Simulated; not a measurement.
A set of 12 reactions (substitution), with CCSD(T)/CBS values in kJ/mol:

```
                                                                   reaction     ΔE
         `O[CH]([AlH2])[SiH3]` + `O[SiH3]` → `OC([SiH3])O[SiH3]` + `[AlH3]`   49.0
                           `CC(C)[O][MgH]` + `BO` → `BOC(C)C` + `[OH][MgH]`   -7.9
            `CC(S)N[SiH3]` + `N[CH2][GeH3]` → `CN[CH2][GeH3]` + `[SiH3]NCS`   43.7
        `C[CH2][AlH][SiH3]` + `[OH][InH2]` → `CC[O][InH2]` + `[AlH2][SiH3]`   78.8
                                 `CO[SiH2]CS` + CH₃SH → `CSCS` + `CO[SiH3]`   42.3
                                      `COB(C)OC` + `PS` → `CSP` + `COB(C)O`  -46.7
`C[CH2][MgH]` + `O[SiH](O)N[SiH2]F` → `CN([SiH2]F)[SiH](O)O` + `[CH3][MgH]`   20.5
              `CC[Se][SiH3]` + `[OH][InH2]` → `CC[O][InH2]` + `[SiH3][SeH]`   48.1
                           `C#CSB[SiH2]C` + H₂Te → `C#C[TeH]` + `C[SiH2]BS`  -52.1
 `CO[SiH](O)C=O` + `[OH][Ga]([F])[F]` → `C[O][Ga]([F])[F]` + `O=C[SiH](O)O`    6.2
                                `C/C(S)=C/N` + `C#CN` → `C#CNC` + `N/C=C\S`   37.7
        `FC([SiH3])[SiH2][SiH3]` + `OCF` → `FCOC(F)[SiH3]` + `[SiH3][SiH3]`   34.2
```

Isolated molecules relaxed with PBE0-D4/def2-TZVP; ΔE leaves out vibrations. CBS: MP2 limit from def2 TZ/QZ plus the TZ coupled-cluster correction, frozen cores. This one scheme is used for every species. Double bonds are as drawn, so ΔE can hold a change between cis and trans. Functionals use def2-TZVPP. B3LYP here is the variant with VWN-RPA as its local correlation; programs differ in this. def2 core potentials past Kr. For Ga, Ge, In, Mg, Se, Te outer-core shells are correlated without core-valence functions, which leaves a few kJ/mol of doubt a bond. Scalar relativity is left out up to krypton. Each species was taken in one conformer, which may not be the lowest.

(1) Give the mean, mean absolute and largest difference (level minus CCSD(T)/CBS, kJ/mol) for: PBE-D4, r2SCAN-D4, B3LYP-D4, ωB97X-V, r2SCAN, PBE0, SCS-MP2/def2-TZVPP, CCSD/def2-TZVPP, CCSD(T)/def2-TZVPP, MP2/def2-QZVPP, SCS-MP2/def2-QZVPP, HF/CBS(def2), MP2/CBS(def2), CCSD/CBS(def2). (Estimate.)

The largest T1 diagnostic in the set is 0.017, for `[OH][InH2]` (customary mark 0.02).

CCSD(T)/CBS is a level of theory with its own doubt, and the functionals carry their triple-zeta basis error, so these figures describe this set and don't rank the functionals.

## Answers

(1) The calculation gave: 
| level | mean | mean absolute | largest |
| --- | --- | --- | --- |
| PBE-D4 | 1.1 | 4.2 | 29.8 |
| r2SCAN-D4 | 0.3 | 3.6 | 22.8 |
| B3LYP-D4 | -2.9 | 3.8 | -8.7 |
| ωB97X-V | -3.1 | 4.5 | -10.7 |
| r2SCAN | 0.0 | 3.5 | 20.7 |
| PBE0 | 0.3 | 3.2 | 17.4 |
| SCS-MP2/def2-TZVPP | -0.8 | 2.2 | -6.0 |
| CCSD/def2-TZVPP | -2.3 | 4.1 | -13.2 |
| CCSD(T)/def2-TZVPP | -1.0 | 2.2 | -6.4 |
| MP2/def2-QZVPP | 3.6 | 5.2 | 22.6 |
| SCS-MP2/def2-QZVPP | -0.2 | 1.5 | 4.4 |
| HF/CBS(def2) | -11.4 | 15.1 | -64.2 |
| MP2/CBS(def2) | 4.0 | 6.1 | 22.4 |
| CCSD/CBS(def2) | -1.3 | 2.1 | -13.4 |

Wall-clock times of runs on species here (3 to 15 atoms): PBE-D4/def2-TZVPP single point (46 runs), 0.3 to 14 s each on 2 to 4 threads, plus one NVIDIA H100 GPU for 4 of the runs; B3LYP-D4/def2-TZVPP single point (46 runs), 0.35 to 13 s each on 2 to 4 threads, plus one NVIDIA H100 GPU for 4 of the runs; wB97X-V/def2-TZVPP single point (46 runs), 0.75 to 16 s each on 2 to 4 threads, plus one NVIDIA H100 GPU for 4 of the runs; CCSD(T)/def2-QZVPP single point (11 runs), 3 s to 2.9 min each on 2 to 4 threads, plus one NVIDIA H100 GPU for 3 of the runs; PBE0-D4/def2-TZVP relaxation (46 runs), 1.1 s to 2.7 min each on 2 to 4 threads, plus one NVIDIA H100 GPU for 4 of the runs; PBE0-D4/def2-TZVP vibrational analysis (34 runs), 1.5 s to 5.3 min each on 2 to 4 threads. They ran on various AMD EPYC, Arm Neoverse and Intel Xeon processors (where recorded). Some hosts and some GPUs were shared, so the times are rough. The program was a development build.
